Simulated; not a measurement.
`Cl[SiH]1[CH2][AlH]1` + CH₄ → `C[SiH]1[CH2][AlH]1` + HCl  (formal exchange of groups at the Si–Cl bond)

Isolated molecules relaxed with PBE0-D4/def2-TZVP; ΔE leaves out vibrations. CCSD(T)/CBS adds triple-zeta CCSD(T) − MP2 to the extrapolated MP2 energy (def2 sets, frozen cores). This one scheme is used for every species. DFT in def2-TZVPP.

`Cl[SiH]1[CH2][AlH]1`:

Cartesian coordinates in Å:
```
Cl 1.485 -1.227 -1.856
Si -0.087 -0.998 -0.522
C 0.352 0.276 0.813
Al -0.856 1.198 -0.415
H -0.501 -2.365 -0.109
H 1.366 0.472 1.159
H -0.286 0.033 1.682
H -1.473 2.612 -0.753
```

CH₄:

Cartesian coordinates in Å:
```
C 0.000 0.000 0.000
H 0.257 1.016 -0.299
H 0.590 -0.283 0.871
H 0.213 -0.685 -0.820
H -1.060 -0.048 0.248
```

`C[SiH]1[CH2][AlH]1`:

Z-matrix (Å, degrees):
```
C
Si 1 1.875
H 1 1.094 2 110.3
H 1 1.092 2 110.9 3 -120.2
H 1 1.092 2 110.6 3 119.8
C 2 1.911 1 119.9 3 71.0
Al 2 2.329 1 135.3 3 138.3
H 2 1.493 1 110.3 3 -58.0
H 6 1.102 2 109.9 1 26.9
H 6 1.089 2 121.9 1 -102.2
H 7 1.584 2 167.9 1 86.5
```

HCl:

Cartesian coordinates in Å:
```
Cl 0.289 -0.161 0.547
H -0.289 0.161 -0.547
```

| species | PBE-QIDH energy (Eh) |
| --- | --- |
| `Cl[SiH]1[CH2][AlH]1` | -1031.97206 |
| CH₄ | -40.47140 |
| `C[SiH]1[CH2][AlH]1` | -611.82004 |
| HCl | -460.58322 |

Problem. Work out ΔE.

Solution. ΔE = (-611.82004) + (-460.58322) − (-1031.97206) − (-40.47140) = 0.04020 Eh = +105.5 kJ/mol. CCSD(T)/CBS gives +105.2 kJ/mol.

Largest T1 diagnostic among the species: 0.012.

Leaving LDA and LC-ωPBE aside and taking each functional with its dispersion term where it has one, the values, not all of them listed here, spread over 8.3 kJ/mol, from revPBE-D4 to BHLYP-D4. LDA lies −5.7 kJ/mol from PBE without D4. In def2-TZVPP, CCSD(T) changes the Hartree–Fock value by −13.8 kJ/mol (the triples alone add −0.6 kJ/mol) and MP2 changes it by −8.6 kJ/mol. At CCSD(T), def2-SVP lies −6.5 kJ/mol from the extrapolated value and def2-TZVPP −4.7 kJ/mol.

Wall times of runs on species here (2 to 11 atoms): CCSD(T)/def2-SVP single point (4 runs), 0.1 to 3.2 s each; PBE-D4/def2-TZVPP single point (4 runs), 0.25 to 3.5 s each; PBE0-D4/def2-TZVPP single point (4 runs), 0.2 to 4.3 s each; LC-wPBE/def2-TZVPP single point (2 runs), 3.1 to 3.6 s each; PBE0-D4/def2-TZVP relaxation (4 runs), 0.65 to 57 s each; PBE0-D4/def2-TZVP vibrational analysis (4 runs), 1.5 s to 2.4 min each. They ran on 2 threads of AMD EPYC 9B14 or Arm Neoverse V1 (where recorded). Some hosts were shared, so the times are rough. The program was a development build.
